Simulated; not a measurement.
Energy profile

The step: CH₄ClGaO ([CH3][Ga]([OH])[Cl]) + H₂ → CH₄ClGa ([CH3][GaH][Cl]) + H₂O (still joined by a long Ga–O bond); bonds formed: Ga1–H6, O2–H5; bonds broken: H5–H6; bonds weakened to dative contacts: Ga1–O2 (atoms numbered as in the saddle structure below).

```xyz
10
angstrom
Ga -0.4253 0.1673 -0.0840
O 0.7980 1.1940 -1.1965
C 0.1969 -1.4942 0.7091
Cl -2.4247 0.5058 -0.8206
H 0.4930 1.7605 -0.0623
H 0.0442 1.6874 0.8286
H 0.3765 1.6285 -1.9456
H 1.2412 -1.4003 1.0081
H -0.4059 -1.7467 1.5824
H 0.1060 -2.3023 -0.0192
```

Electronic energies by CCSD(T) at an estimated basis limit (MP2 extrapolated from triple and quadruple zeta, plus CCSD(T) − MP2 in triple zeta), on PBE0-D4/def2-TZVP structures; CH6ClGaO, singlet; no counterpoise correction. Basis: def2-TZVPP and def2-QZVPP; cores frozen in the correlated methods. Filled d shells of the heavier atoms are correlated. The def2 sets are not built for correlating such inner shells, so the correlated values are less sure here. Extrapolation: Hartree–Fock as exp(−7.88 √X), correlation as X^−2.97.

Give the profile in eV, counted from the separated reactants. (Judge from chemistry; the value comes from the calculation.)

The calculation gives:
| point | eV |
| --- | --- |
| separated: CH4ClGaO (linked as [CH3][Ga]([OH])[Cl]; Ga1, O2, C3, Cl4, H7, H8, H9, H10; singlet) + H2 (H5, H6; singlet) | 0.000 |
| start structure | -0.054 |
| saddle | 1.068 |
| end structure | -0.185 |
| separated: CH4ClGa (linked as [CH3][GaH][Cl]; Ga1, C3, Cl4, H6, H8, H9, H10; singlet) + H2O (O2, H5, H7; singlet) | 0.522 |

T1 diagnostic: at most 0.013.

For scale, one of the runs: CCSD(T)/def2-TZVPP, 236 basis functions, launched by `dft run in.yaml --threads 8 --pin off --events-out ev --progress --plain --max-ram 19148MiB`. Hardware: 8 CPU threads of an Intel Xeon 6975P-C, shared host. Wall time 25 s; peak host memory 4.7 GiB.
